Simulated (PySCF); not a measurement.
C5H6O2S2.
SMILES with atom numbers: `[CH3:1][S:2](=[O:3])(=[O:4])[c:5]1[cH:6][cH:7][s:8][cH:9]1` (hydrogens: H10, H11, H12 on C1; H13 on C6; H14 on C7; H15 on C9)

Cartesian coordinates in Å at the PBE0-D3(BJ)/def2-SVP level; atoms count from 1:
```
atom  x, y, z in Å
C1    -2.1613    0.2735    0.0467
S2    -1.0798   -1.0077   -0.5659
O3    -1.3462   -2.2117    0.2153
O4    -1.1792   -1.0033   -2.0222
C5     0.5409   -0.4433   -0.1372
C6     1.3129    0.4422   -0.9402
C7     2.5318    0.6916   -0.3712
S8     2.7316   -0.1559    1.1132
C9     1.1776   -0.8586    1.0040
H10   -3.1756   -0.0543   -0.2211
H11   -2.0536    0.3462    1.1359
H12   -1.9203    1.2212   -0.4507
H13    0.9749    0.8416   -1.8964
H14    3.3366    1.3178   -0.7546
H15    0.7980   -1.5530    1.7525
```

Jobs on this species (15 atoms, 84 electrons) with PySCF (density fitting). Hardware of each: one thread of an Arm Neoverse V1, on a shared host. Other jobs ran on the host; a repeat could differ by tens of per cent or more.

Question: Rank these jobs by wall time, shortest first.
A. B3LYP/def2-SVPD; 10 singlets by full TDDFT, 4 Tamm–Dancoff triplets, polarisability, ΔSCF ions; 248 basis functions
B. HF/pcSseg-1; shieldings; 197 basis functions
C. PBE0/pcSseg-1; shieldings, charges and field gradients; 197 basis functions
D. PBE0-D3(BJ)/def2-SVP, grid level 1; geometry optimisation from a GFN2-xTB start; 164 basis functions

Answer: B (16 s), C (35 s), D (2.7 min), A (7.2 min).

All jobs:

| level and settings | work | basis functions | SCF cycles | wall time |
| --- | --- | --- | --- | --- |
| HF/pcSseg-1 | shieldings | 197 | 13 | 16 s |
| PBE0/pcSseg-1 | shieldings, charges and field gradients | 197 | 14 | 35 s |
| delta-SCF UKS SCAN, pcX-2 on the ionised atom, pcseg-1 elsewhere, spin-free X2C | ΔSCF core ionisation, 10 holes | 206 | 200 | 2.0 min |
| PBE0-D3(BJ)/def2-SVP, grid level 1 | geometry optimisation from a GFN2-xTB start | 164 | 57 | 2.7 min |
| B3LYP/def2-SVPD | 10 singlets by full TDDFT, 4 Tamm–Dancoff triplets, polarisability, ΔSCF ions | 248 | 14 | 7.2 min |

Q: What do all jobs in the table cost together?

A: About 13 min; the longest takes about 56 % of that, and about 27 times as long as the shortest.
